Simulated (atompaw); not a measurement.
**How hard is this einsteinium PAW (atompaw) potential?**

atompaw 4.2.0.5 input, output lines left out:

```
Es 99
GGA-PBE scalarrelativistic loggrid 2001 logderivrange -6 5 276
7 7 6 5 0 0
7 0 0
7 1 0
6 2 0
5 3 10
0 0 0
c
c
c
c
c
c
v
c
c
c
c
v
v
c
c
c
v
c
v
3
3.00 2.95 2.75 1.60
y
0.25
n
n
y
-0.6
n
y
-1.45
n
custom polynom vanderbiltortho besselshape
4 -0.5 vpsmatchnc
3.00
2.25
2.65
2.70
3.00
3.00
0.85
0.85
```

The pseudo-atom Hamiltonian at the reference potential is diagonalised in spherical Bessel functions j_l(qr) that vanish at 20 bohr, with q² up to the cutoff. All-electron valence levels (Ry): 7s -1.7830, 6p -3.8406, 7p -1.2508, 6d -1.7235, 5f -2.4892.

Task: How do the lowest levels (Ry) of each channel move with the cutoff, and are there ghosts?

Result:

| cutoff (Ry) | s #1 | s #2 | p #1 | p #2 | d #1 | d #2 | f #1 | f #2 | Σ f·Δε (mRy) |
| --- | --- | --- | --- | --- | --- | --- | --- | --- | --- |
| 8 | -2.3833 | -1.7826 | -3.8193 | -1.2461 | -1.7187 | -0.7351 | -0.7306 | -0.4269 | 17713.9 |
| 15 | -2.7648 | -1.7830 | -3.8397 | -1.2506 | -1.7230 | -0.7364 | -0.7956 | -0.4556 | 16941.4 |
| 25 | -2.8022 | -1.7830 | -3.8405 | -1.2508 | -1.7234 | -0.7366 | -0.9022 | -0.4967 | 15870.9 |
| 35 | -2.8035 | -1.7830 | -3.8406 | -1.2508 | -1.7234 | -0.7366 | -1.0604 | -0.5402 | 14288.2 |
| 50 | -2.8037 | -1.7830 | -3.8406 | -1.2508 | -1.7234 | -0.7366 | -1.3897 | -0.5916 | 10995.1 |
| 70 | -2.8038 | -1.7830 | -3.8406 | -1.2508 | -1.7234 | -0.7366 | -1.9608 | -0.6360 | 5283.7 |
| 100 | -2.8038 | -1.7830 | -3.8406 | -1.2508 | -1.7234 | -0.7366 | -2.4200 | -0.6575 | 692.0 |
| 140 | -2.8038 | -1.7830 | -3.8406 | -1.2508 | -1.7234 | -0.7366 | -2.4860 | -0.6602 | 31.9 |
| 180 | -2.8038 | -1.7830 | -3.8406 | -1.2508 | -1.7234 | -0.7366 | -2.4872 | -0.6603 | 20.4 |
| 260 | -2.8038 | -1.7830 | -3.8406 | -1.2508 | -1.7234 | -0.7366 | -2.4891 | -0.6603 | 1.1 |
| 400 | -2.8038 | -1.7830 | -3.8406 | -1.2508 | -1.7234 | -0.7366 | -2.4892 | -0.6603 | 0.0 |

Result: ghost state, extra bound levels that the all-electron valence spectrum of the same l lacks: s at -38.1 eV (a true bound ghost makes a file unfit for plane-wave use); 10 mRy is reached at 230 Ry and 1 mRy at 300 Ry.

Cost: the atompaw run behind this took 15 s of wall time on one thread (processor not recorded).
